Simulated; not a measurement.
Consider the germylene formation by 1,1-elimination: `CC#[C][GeH3]` → `C#CC` + `[GeH2]`.

Calculated with an electronic-structure code (gas phase, PBE0-D4/def2-TZVP geometries, no zero-point term in ΔE). CBS: MP2 limit from def2 TZ/QZ plus the TZ coupled-cluster correction, frozen cores. This one scheme is used for every species. DFT in def2-TZVPP. B3LYP here is the variant with VWN-RPA as its local correlation; programs differ in this. For Ge outer-core shells are correlated without core-valence functions, which leaves a few kJ/mol of doubt a bond. Scalar relativity is left out up to krypton.

`CC#[C][GeH3]`:

Cartesian coordinates in Å:
```
C -1.777 -1.105 -0.864
C -0.639 -0.401 -0.311
C 0.311 0.186 0.150
Ge 1.792 1.114 0.872
H -2.688 -0.870 -0.308
H -1.625 -2.186 -0.822
H -1.937 -0.827 -1.909
H 3.029 0.846 0.004
H 2.048 0.624 2.303
H 1.487 2.618 0.887
```

`C#CC`:

```xyz
7

C    -0.196    1.548    0.676
C    -0.058    0.455    0.199
C     0.110   -0.864   -0.377
H    -0.319    2.516    1.099
H     1.096   -1.270   -0.140
H    -0.643   -1.556    0.009
H     0.011   -0.829   -1.465
```

`[GeH2]`:

```xyz
3

Ge   -0.485    0.568   -0.012
H    -0.510   -0.938   -0.534
H     0.995    0.370    0.546
```

CCSD(T)/CBS gives +188.7 kJ/mol.

**Question.** Another level gave +214.9 kJ/mol. Which?
A. MP2/def2-TZVPP
B. HF/def2-TZVPP
C. B3LYP/def2-TZVPP
D. CCSD/def2-TZVPP

**Answer.** A. MP2/def2-TZVPP 214.9, CCSD/def2-TZVPP 191.1, HF/def2-TZVPP 165.9, B3LYP 160.5 kJ/mol.

Largest T1 diagnostic among the species: 0.012.

The D4 term adds +9.7 kJ/mol with B3LYP and +5.3 kJ/mol with PBE0; it sums over pairs of atoms, weighted by their polarisabilities, and B3LYP, whose exchange is more repulsive, gets the larger term. From PBE to PBE0 (25 % exact exchange), in def2-TZVPP and without D4, ΔE moves by +11.0 kJ/mol.

CCSD(T)/CBS has its own doubt, a few kJ/mol and more with outer-core shells, so smaller differences from it don't rank the levels.

Wall times of runs on species here (3 to 10 atoms): PBE0-D4/def2-TZVPP single point (3 runs), 0.55 to 1.8 s each; PBE0-D4/def2-TZVP relaxation (3 runs), 2.7 to 9.5 s each; CCSD(T)/def2-TZVPP single point (3 runs), 1.2 to 75 s each; PBE0-D4/def2-TZVP vibrational analysis (2 runs), 3 to 21 s each. They ran on 2 to 4 threads of Arm Neoverse V1 or Arm Neoverse V2 (where recorded). Some hosts were shared, so the times are rough. The program was a development build.
